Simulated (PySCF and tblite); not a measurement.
Results of a calculation; reference values are marked as such.
C₇H₁₅B, numbered as in [CH3:1][CH2:2][B:3]1[CH2:4][CH2:5][CH2:6][CH2:7][CH2:8]1.

Free energies: B3LYP-D3(BJ)/def2-SVPD (IEF-PCM, chloroform) on PBE0-D3(BJ)/def2-SVP structures plus GFN2-xTB thermal terms, symmetry and mirror images included. Conformers within 3 kcal/mol (GFN2-xTB free energy) were kept, 6 at most. Programs: PySCF with density fitting and tblite.

Torsions listed: C1–C2–B3–C4. The 6-ring runs over atoms 3–4–5–6–7–8. Of a mirror pair one member is shown.

| conformer | shape | symmetry |
| --- | --- | --- |
| 1 | 6-ring flattened chair (ring torsions 42, -60, 59, -41, 25, -26°); 162° | C1 (pair) |
| 2 | 6-ring flattened chair (ring torsions -41, 59, -60, 41, -24, 24°); 91° | Cs |
| 3 | 6-ring twist-boat (ring torsions -56, 36, 21, -57, 36, 19°); 10° | C1 (pair) |

(1) Which of these conformers is the most populated at 298.15 K, and with what share?

(2) Give the DFT energies and free energies relative to the lowest, and all weights.

(3) How does its share change from 250 K to 373.15 K?

Answers

(1) Conformer 1, about 87 %.

(2) 
```
conformer                                                                    shape  E(DFT) kcal/mol  G(298.15 K) kcal/mol  weight %
        1  6-ring flattened chair (ring torsions 42, -60, 59, -41, 25, -26°); 162°             0.00                  0.00      86.8
        2   6-ring flattened chair (ring torsions -41, 59, -60, 41, -24, 24°); 91°             0.53                  1.13      12.9
        3         6-ring twist-boat (ring torsions -56, 36, 21, -57, 36, 19°); 10°             3.55                  3.39       0.3
```

(3) From 89 % to 83 %; the mixing entropy goes from 1.92 to 2.12 cal/(mol K).

Timing: the calculation behind this (23 atoms in its input) needed 23 min (wall time) on one thread of Intel Xeon at 2.5 GHz. The host was shared with other jobs, which can slow a run.
